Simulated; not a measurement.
Pulling on the In1–H2 bond in H6InN (SMILES N.[InH3]) (multiplicity 1 held, fragments rigid). Energies count from the point at 1.741 Å.
Geometry at that point (charge 0, multiplicity 1):
```xyz
8

In    -0.31955    -0.04955     0.23611
H      0.53990    -0.80254     1.55008
H     -0.72354     1.64024     0.35274
H     -1.21101    -1.05394    -0.87235
N      1.61917     0.25105    -1.19637
H      1.35600     0.69552    -2.06913
H      2.04781    -0.64206    -1.41351
H      2.31474     0.83318    -0.74269
```

Restricted levels (R-, RO-) in cc, def2 and unpolarised 6-31G sets keep to the state of the molecule at rest. Unrestricted levels (U-) break spin symmetry where that is lower. Levels need not reach the same state.

Codes used: the program with Gaussian orbitals.  In def2 rows elements past Kr take small-core potentials, without spin–orbit coupling.

### Question
Give the energy at R = 5.572 Å at the level U-PBE/def2-TZVPP.

### Answer
309 kJ/mol

### Question
What is the computed energy at R = 5.572 Å (U-B3LYP/def2-TZVPP)?

### Answer
320 kJ/mol

### Question
Predict the energy at R = 5.572 Å from R-HF/def2-TZVPP.

### Answer
564 kJ/mol

Doubts at one or more of the structures used: a restricted determinant that unrestricted orbitals would lower (R-HF/def2-TZVPP); a spin-contaminated determinant (U-PBE/def2-TZVPP, U-B3LYP/def2-TZVPP).
